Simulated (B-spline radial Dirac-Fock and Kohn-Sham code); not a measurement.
## Ionisation of each subshell: Am⁴⁵⁺

System: americium as Am⁴⁵⁺ in the configuration [Kr] 4d10 4f4; nuclear rms radius 5.9048 fm (A = 243).

Input file task.json (cfg lists n, l and occupation; rrms is the nuclear radius in fm):

```json
{"items": [{
  "Z": 95,
  "q": 45,
  "cfg": [[1, 0, 2], [2, 0, 2], [2, 1, 6], [3, 0, 2], [3, 1, 6], [3, 2, 10], [4, 0, 2], [4, 1, 6], [4, 2, 10], [4, 3, 4]],
  "A": 243,
  "rrms": 5.9048,
  "do": ["binding"]
}]}
```

Command: `python xray_run.py task.json out`

Calculated with a B-spline atomic structure program, using ΔSCF Dirac-Fock with Breit, self-energy and vacuum polarisation, finite nucleus, configuration average. Electron correlation is not included. Energies are counted from the vacuum level.

All terms are in eV, carry their sign (relaxation lowers the binding energy) and add up to the binding energy; ⟨r⟩ is the mean radius of the orbital in the initial state.

| subshell | −ε (Koopmans) | relaxation | Breit | QED | binding energy | ⟨r⟩ (bohr) |
| --- | --- | --- | --- | --- | --- | --- |
| K | 127885.0 | -79.66 | -537.61 | -287.56 | 126980.2 | 0.013 |
| L1 | 25970.3 | -37.24 | -68.98 | -48.63 | 25815.4 | 0.054 |
| L2 | 25115.2 | -43.16 | -113.55 | -4.62 | 24953.9 | 0.043 |
| L3 | 20615.1 | -36.61 | -59.71 | -6.56 | 20512.2 | 0.054 |
| M1 | 8144.9 | -13.12 | -14.70 | -11.58 | 8105.5 | 0.139 |
| M2 | 7758.8 | -14.48 | -24.07 | -1.48 | 7718.8 | 0.131 |
| M3 | 6689.9 | -11.89 | -12.19 | -1.85 | 6663.9 | 0.149 |
| M4 | 6091.8 | -14.76 | -10.77 | 0.73 | 6067.0 | 0.128 |
| M5 | 5880.2 | -13.85 | -7.37 | 0.22 | 5859.2 | 0.134 |
| N1 | 3423.3 | -2.50 | -4.37 | -3.48 | 3413.0 | 0.291 |
| N2 | 3245.8 | -2.68 | -6.97 | -0.42 | 3235.7 | 0.287 |
| N3 | 2923.4 | -2.06 | -3.39 | -0.56 | 2917.4 | 0.317 |
| N4 | 2643.1 | -2.35 | -2.83 | 0.20 | 2638.2 | 0.307 |
| N5 | 2580.9 | -2.13 | -1.85 | 0.05 | 2576.9 | 0.315 |
| N6,7 | 2245.7 | -2.66 | -0.52 | 0.16 | 2242.7 | 0.292 |

For the deepest level, K (1s), the Breit terms make up -0.423 % of the binding energy, QED -0.226 % and orbital relaxation -0.063 %.

Going to the tabulated ground configuration of the next ion removes an electron from N6,7 (4f), computed at 2242.7 eV. NIST lists 2240 ± 110 eV as the ionisation energy of this species (theoretical), -2.69 eV from the computed value, within the stated uncertainty.
